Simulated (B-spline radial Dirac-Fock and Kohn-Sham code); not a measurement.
## Es⁵⁺: non-radiative channels of the M2 vacancy

System: Es⁵⁺ in the configuration [Rn] 5f8.

Calculated with a radial B-spline solver, using one-electron (LDA, Dirac) transition rates at Dirac-Fock energies. Kinetic energies are configuration averages from the vacuum level; the two-hole energies are estimated from single-hole states.

```
transition  kinetic energy (eV)  width (meV)  share (%)
   M2-M4N2                116.8          858        5.5
   M2-M3N4                132.1          187        1.2
   M2-M3N5                197.2          328        2.1
   M2-M5N2                364.5          961        6.1
   M2-M4N3                476.1          454        2.9
   M2-M3N6                600.3          467        3.0
   M2-M3N7                618.9          361        2.3
   M2-M4N4                783.2          274        1.8
   M2-M4N5                845.8          522        3.3
   M2-M4N6               1252.7         2690       17.2
   M2-M4N7               1268.0         4270       27.3
   M2-M4O1               1399.8          215        1.4
   M2-M4O2               1482.4          180        1.2
   M2-M4O7               1852.4          253        1.6
   M2-N2N5               3780.1          255        1.6
   M2-N6N7               5331.3          179        1.1
```

Coster-Kronig rates are the weakest part of this model and often come out 1.5 to 2.5 times too large. The listed channels hold 80 % of the non-radiative rate. Summed by principal shells, of 15.6 eV in all: MMN 76.2 %, MMO 10.4 %, MNN 9.0 %, MNO 2.8 %, MMP 1.1 %, MNP 0.3 %.
